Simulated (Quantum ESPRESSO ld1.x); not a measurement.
The numbers below are computed, except where a source is named.
All-electron atom: the astatine ion At3+ in [Hg] 6p2 (the NIST ground configuration).

Code: ld1.x of Quantum ESPRESSO 7.5. Model: scalar-relativistic Kohn-Sham, LDA (Slater exchange, Perdew-Zunger correlation), spin-polarised, spherical densities, point nucleus; open shells are filled with parallel spins first.

Energy parts (eV):
part                      energy
total                  -621885.6
kinetic                 710786.5
electron-nucleus      -1556531.8
Hartree                 234697.8
exchange-correlation    -10838.2

Orbitals (lengths in bohr, moments of r in powers of bohr; r(max) is where P^2 peaks):
| orbital | occ. | eigenvalue (eV) | r(max) |
|---|---|---|---|
| 1s up | 1 | -95901.8 | 0.0093 |
| 1s down | 1 | -95901.7 | 0.0093 |
| 2s up | 1 | -17412.2 | 0.054 |
| 2s down | 1 | -17412.2 | 0.054 |
| 2p up | 3 | -14814.6 | 0.045 |
| 2p down | 3 | -14814.5 | 0.045 |
| 3s up | 1 | -4271.11 | 0.153 |
| 3s down | 1 | -4271.08 | 0.153 |
| 3p up | 3 | -3534.50 | 0.155 |
| 3p down | 3 | -3534.46 | 0.155 |
| 3d up | 5 | -2817.71 | 0.126 |
| 3d down | 5 | -2817.68 | 0.126 |
| 4s up | 1 | -1028.47 | 0.344 |
| 4s down | 1 | -1028.41 | 0.344 |
| 4p up | 3 | -787.254 | 0.364 |
| 4p down | 3 | -787.198 | 0.364 |
| 4d up | 5 | -519.017 | 0.370 |
| 4d down | 5 | -518.956 | 0.370 |
| 4f up | 7 | -225.344 | 0.328 |
| 4f down | 7 | -225.277 | 0.328 |
| 5s up | 1 | -217.098 | 0.736 |
| 5s down | 1 | -216.957 | 0.736 |
| 5p up | 3 | -147.221 | 0.817 |
| 5p down | 3 | -147.058 | 0.817 |
| 5d up | 5 | -69.8888 | 0.966 |
| 5d down | 5 | -69.5514 | 0.966 |
| 6s up | 1 | -48.2330 | 1.68 |
| 6s down | 1 | -46.9859 | 1.66 |
| 6p up | 2 | -33.2633 | 2.02 |
| 6p down | 0 | -31.8323 | 2.02 |

The highest occupied level is 6p up at -33.263 eV. Spin moment in Bohr magnetons: 2. For comparison, the ionisation energy in NIST's Atomic Spectra Database is 39.650 eV (semi-empirical). In exact Kohn-Sham theory the highest level is minus the ionisation energy, but local and semilocal functionals leave it too shallow, through self-interaction and a potential that decays too fast; potentials with the right tail come closer. Summed over all electrons, <r^2> = 46.55 bohr^2, which gives a Langevin (diamagnetic) susceptibility term of -36.9 x 10^-6 cm^3/mol. The density falls to 0.001 e/bohr^3 at r = 3.75 bohr.

Beside tabulated values, note that scalar-relativistic runs lack spin-orbit coupling.

Cost: the calculation behind this took 0.9 s on one thread (processor not recorded).
